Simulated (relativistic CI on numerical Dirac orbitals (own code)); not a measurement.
# What each ingredient does to the levels of At8+

Base calculation: Dirac-Coulomb-Breit CI, KLI orbitals optimised for each configuration, model QED (radiative potential, 1s self-energy scaled to tabulated hydrogen-like ionisation energies), unscaled Slater integrals.

Configuration list (outside the closed core [Kr] 4d10 4f14): 5s2 5p6 5d9, 5s2 5p6 5d8 6s, 5s2 5p6 5d8 5f, 5s2 5p5 5d10, 5s2 5p6 5d8 6p, 5s2 5p6 5d8 5g, 5s2 5p6 5d7 6s 6p, 5s2 5p6 5d7 5f 6s, 5s2 5p6 5d8 6d, 5s2 5p6 5d8 7s, 5s 5p6 5d10, 5s2 5p5 5d9 5f, 5s2 5p6 5d8 7p, 5s2 5p6 5d8 6f, 5s2 5p6 5d7 6s2, 5s2 5p6 5d6 5f 6s2, 5s2 5p6 5d6 6s2 6p, 5s2 5p6 5d6 5g 6s2, 5s2 5p6 5d6 6s2 6d. Double excitations out of closed p, d and f shells are left out; levels of such configurations are missing from the list, as are those of other unlisted configurations, and high levels can miss mixing partners.

The lowest level and the first level of each name with at least 55 % of one term (blank where a level has no safe partner in the second run):

| Level | Base (cm⁻¹) | Shift (cm⁻¹) |
| --- | --- | --- |
| 5s2 5p6 5d9 2D_5/2 | 0 | 0 |
| 5s2 5p6 5d9 2D_3/2 | 33649 | -162 |
| 5s2 5p6 5d8 6s 4F_9/2 | 267268 | +595 |
| 5s2 5p6 5d8 6s 4F_5/2 | 302539 | +329 |
| 5s2 5p6 5d8 6s 4P_1/2 | 305933 | -2502 |
| 5s2 5p6 5d8 6s 4P_3/2 | 313812 | -697 |
| 5s2 5p6 5d8 6s 2G_9/2 | 325272 | -2120 |
| 5s2 5p6 5d8 6s 2G_7/2 | 326613 | -2170 |
| 5s2 5p6 5d8 6s 2P_1/2 | 328485 | -2498 |
| 5s2 5p6 5d8 6s 2S_1/2 | 382914 | -4962 |
| 5s2 5p6 5d8 6p 4D°_7/2 | 387436 | +1536 |
| 5s2 5p6 5d8 6p 4G°_7/2 | 419918 | +1583 |
| 5s2 5p6 5d8 6p 4P°_1/2 | 433851 | +376 |
| 5s2 5p6 5d8 6p 4G°_11/2 | 440927 | +1066 |
| 5s2 5p6 5d8 6p 2H°_9/2 | 441205 | -549 |
| 5s2 5p6 5d8 6p 4F°_9/2 | 446839 | +462 |
| 5s2 5p6 5d8 6p 2D°_5/2 | 450391 | -19 |
| 5s2 5p6 5d8 6p 4G°_9/2 | 473835 | +1045 |
| 5s2 5p6 5d8 6p 4F°_7/2 | 477469 | +642 |
| 5s2 5p6 5d8 6p 2H°_11/2 | 493076 | -939 |
| 5s2 5p6 5d8 6p 2G°_7/2 | 503281 | -2071 |

At this charge configurations can still be misplaced by up to about 7 % of their energy. Levels and lines within the n = 5 or 6 shells can be off by up to 10 % or somewhat more, and those that change n by about 2 %, since core polarisation is missing. Levels that differ in their count of f electrons can be misplaced by several ten thousand cm⁻¹, since the correlation energy of f electrons is missing or only estimated; rates across such gaps can be off by orders of magnitude.

Question: One thing was changed in a second run, which moved the levels as shown. Which?
A. Breit term removed
B. valence Slater integrals scaled by 0.9
C. QED terms removed
D. configuration mixing switched off

Answer: B. Valence Slater integrals scaled by 0.9. Scaling acts on the splittings between terms and on the mixing, and leaves the fine structure of pure LS terms nearly alone; in jj coupling it moves the levels of one term differently.

LS names give the leading component of a level, which can be under half, so a name can repeat, a term be missing and a line seem to break the LS rules.

Two timed runs behind this took 2.8 s of wall time each, on one thread of Intel Xeon Platinum 8375C (Ice Lake). The hosts were shared with other jobs, which can slow a run.
